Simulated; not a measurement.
Consider the redistribution: `[AlH2][SiH2][SiH2]Cl` + `CO[SiH]([SiH3])Cl` → `CO[SiH2][SiH2]Cl` + `[AlH2][SiH]([SiH3])Cl`.

Calculated with an electronic-structure code (gas phase, PBE0-D4/def2-TZVP geometries, no zero-point term in ΔE). CBS: MP2 limit from def2 TZ/QZ plus the TZ coupled-cluster correction, frozen cores. Functionals use def2-TZVPP. B3LYP here is the variant with VWN-RPA as its local correlation; programs differ in this. HSE06 is defined as in plane-wave codes. Each species was taken in one conformer, which may not be the lowest. Close contacts that the SMILES don't draw, and that count in the energies: Cl···Al 2.53 Å in `[AlH2][SiH2][SiH2]Cl`.

CCSD(T)/CBS gives +12.4 kcal/mol.

Question: Another level gave +13.3 kcal/mol. Which?
A. SCS-MP2/def2-TZVPP
B. HF/def2-TZVPP
C. HSE06-D4/def2-TZVPP
D. B3LYP/def2-TZVPP

Answer: C. HSE06-D4 13.3, SCS-MP2/def2-TZVPP 11.4, HF/def2-TZVPP 6.0, B3LYP 9.6 kcal/mol.

Largest T1 diagnostic among the species: 0.012.

The D4 term adds +1.9 kcal/mol with B3LYP and +0.9 kcal/mol with PBE0; it sums over pairs of atoms, weighted by their polarisabilities, and B3LYP, whose exchange is more repulsive, gets the larger term. At CCSD(T), def2-SVP lies +1.9 kcal/mol from the extrapolated value and def2-TZVPP +0.3 kcal/mol. In def2-TZVPP, CCSD(T) changes the Hartree–Fock value by +6.6 kcal/mol (the triples alone add +1.2 kcal/mol) and MP2 changes it by +7.1 kcal/mol.

CCSD(T)/CBS has its own doubt, a few kJ/mol and more with outer-core shells, so smaller differences from it don't rank the levels.

Wall times of runs on species here (10 to 12 atoms): CCSD(T)/def2-SVP single point (4 runs), 3.3 to 6.5 s each; PBE0-D4/def2-TZVPP single point (4 runs), 3.9 to 6.5 s each; PBE0-D4/def2-TZVP relaxation (4 runs), 31 s to 3.1 min each; PBE0-D4/def2-TZVP vibrational analysis (4 runs), 3.2 to 4.3 min each; CCSD(T)/def2-TZVPP single point (4 runs), 3.7 to 8.1 min each. They ran on 2 to 4 threads of Arm Neoverse V1 or Arm Neoverse V2. The hosts were shared, so the times are rough. The program was a development build.
